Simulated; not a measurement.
The numbers below are computed, except where a source is named.
Ionisation of the uranium ion U2+, [Rn] 5f4, to U3+, [Rn] 5f3, under several functionals. Scalar-relativistic Kohn-Sham, spin-polarised, spherical densities, finite nucleus; open shells are filled with parallel spins first (spin-orbit coupling, left out, can overturn this in heavy ions); a radial shooting solver on a logarithmic mesh with Libxc functionals.

| functional | E(U2+) (hartree) | Exc (hartree) | IE (eV) | -e(HOMO) (eV) | <r> HOMO (bohr) | IE error (eV) |
|---|---|---|---|---|---|---|
| r2SCAN | -27964.1534 | -472.1173 | 19.938 | 13.895 | 1.514 | +0.138 |
| MS2 meta-GGA | -27960.3224 | -469.8998 | 20.109 | 14.063 | 1.522 | +0.309 |
| exchange-only r2SCAN | -27958.4303 | -466.3102 | 18.689 | 12.750 | 1.530 | -1.111 |

NIST Atomic Spectra Database: 19.8 eV (measured). Closest: r2SCAN. The Delta-SCF values span 1.42 eV, the total energies 5.72 hartree. The highest occupied level is 5f. Open shells are spherical and high-spin; term and fine-structure splittings are not resolved. Spin-orbit splitting is averaged out at the scalar-relativistic level.

Cost: 6 timed runs behind this needed 0.36 to 0.4 s of wall time each (median 0.39 s), on one thread (processor not recorded).
